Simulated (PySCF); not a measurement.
Cl$_{3}$La, charge +1, doublet, geometry from GFN2-xTB (such geometries of metal compounds can be far from the true shape) (the multiplicity is a formal guess) (core potentials on La).

Here is a job for PySCF.
```python
from pyscf import gto, scf, dft

mol = gto.M(
    atom='''
La    0.10762410   -0.30028343   -0.77085064
Cl   -1.96582434   -0.74394322    0.61833748
Cl    0.20323583    2.01903605    0.45396833
Cl    1.40173124   -0.26826016    1.51231102
''',
    basis='def2-svp',
    ecp={'La': 'def2-svp'},
    charge=1,
    spin=1,
    verbose=4,
)

mf = dft.UKS(mol)
mf.xc = 'pbe'
mf.kernel()
```

Question: Estimate the Mulliken (on the basis functions themselves) charges in atom order that PySCF with PBE/def2-SVP returns for this input.

Answer: La1 1.08, Cl2 -0.11, Cl3 0.01, Cl4 0.01

Question: Predict the total energy from PBE/def2-SVP.

Answer: -1411.1040 Eh

Question: Predict the number of basis functions from PBE/def2-SVP.

Answer: 86

Question: Give the <S^2> at the level PBE/def2-SVP.

Answer: 0.753

Question: What is the computed HOMO energy (PBE/def2-SVP)?

Answer: -11.74 eV

These values belong to the state on which the SCF converged, which isn't shown to be the lowest.

Question: Roughly what does it cost on one core?

Answer: around 12 core-seconds (rough).
